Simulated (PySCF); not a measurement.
# Correlation energy of At⁻ (astatine, charge -1)

[Rn], closed-shell 1S. Computed with PySCF 2.14 in aug-cc-pVTZ-DK3 (9s8p6d3f, 84 functions), with scalar relativity by spin-free X2C-1e. Frozen: [Xe] 4f14 5d10; 8 electrons correlated.

| level | correlation energy (mhartree) |
| --- | --- |
| CCSD | -145.22 |
| (T) | -6.16 |
| CCSD(T) | -151.38 |

Diagnostics: T1 = 0.0075, D1 = 0.0123, largest double amplitude 0.028.

Task: Is a single reference adequate?

Result: Yes, within this model without spin-orbit coupling: T1 lies below 0.03 and no double amplitude reaches 0.07.
